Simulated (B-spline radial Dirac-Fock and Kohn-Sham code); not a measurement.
Dipole and non-dipole photoemission parameters of U 5f5/2

System: neutral uranium in the configuration 1s2 2s2 2p6 3s2 3p6 3d10 4s2 4p6 4d10 4f14 5s2 5p6 5d10 5f3 6s2 6p6 6d1 7s2; threshold 8.23 eV (orbital energy of the model). These are calculated numbers from a radial B-spline solver; the model is Dirac-Hartree-Slater photoionisation with a Latter tail; cross sections with all multipoles, angular parameters from the dipole term and its interference with E2.

For linearly polarised light dσ/dΩ = σ/(4π) [1 + β P₂(cos θ) + (δ + γ cos²θ) sin θ cos φ], with θ from the polarisation vector and φ the angle between the beam and the projection of the electron momentum on the plane normal to the polarisation.

| hν (eV) | σ (kb) | β | γ | δ |
| --- | --- | --- | --- | --- |
| 67.4 | 2710 | 0.429 | 0.000 | 0.008 |
| 77.6 | 2080 | 0.457 | -0.002 | 0.009 |
| 86.8 | 1570 | 0.499 | -0.004 | 0.009 |
| 99.8 | 995 | 0.581 | -0.009 | 0.009 |
| 164 | 55.1 | 1.431 | -0.130 | 0.032 |
| 166 | 49.4 | 1.473 | -0.141 | 0.034 |
| 200 | 7.86 | 1.267 | -0.476 | 0.122 |
| 229 | 8.45 | -0.970 | -0.190 | 0.061 |
| 300 | 26.3 | -0.278 | 0.022 | -0.005 |
| 364 | 34.3 | 0.094 | 0.018 | -0.010 |
| 400 | 35.6 | 0.227 | 0.011 | -0.009 |
| 461 | 34.7 | 0.393 | 0.000 | -0.007 |
| 498 | ? | ? | ? | ? |
| 761 | 19.8 | 0.800 | -0.023 | 0.011 |
| 840 | 16.6 | 0.857 | -0.020 | 0.015 |
| 1470 | 4.88 | 1.068 | 0.083 | 0.049 |
| 1486.9 | 4.74 | 1.070 | 0.087 | 0.050 |
| 1530 | 4.41 | 1.076 | 0.097 | 0.052 |
| 2560 | 1.05 | 1.117 | 0.360 | 0.097 |
| 2850 | 0.758 | 1.112 | 0.435 | 0.109 |
| 2984.4 | 0.657 | 1.108 | 0.469 | 0.114 |
| 3750 | 0.315 | 1.081 | 0.654 | 0.144 |
| 4640 | 0.153 | 1.040 | 0.845 | 0.178 |
| 4700 | 0.146 | 1.038 | 0.857 | 0.180 |
| 5414.7 | 0.0888 | 1.004 | 0.992 | 0.207 |
| 7490 | 0.0269 | 0.915 | 1.310 | 0.281 |
| 8970 | 0.0135 | 0.861 | 1.488 | 0.332 |
| 9251.7 | 0.0119 | 0.851 | 1.518 | 0.342 |
| 10400 | 0.00753 | 0.814 | 1.632 | 0.380 |
| 15000 | 0.00170 | 0.697 | 1.975 | 0.524 |

Task: Give the values at 498 eV.

Result: σ = 33.2 kb, β = 0.472, γ = -0.006, δ = -0.005.
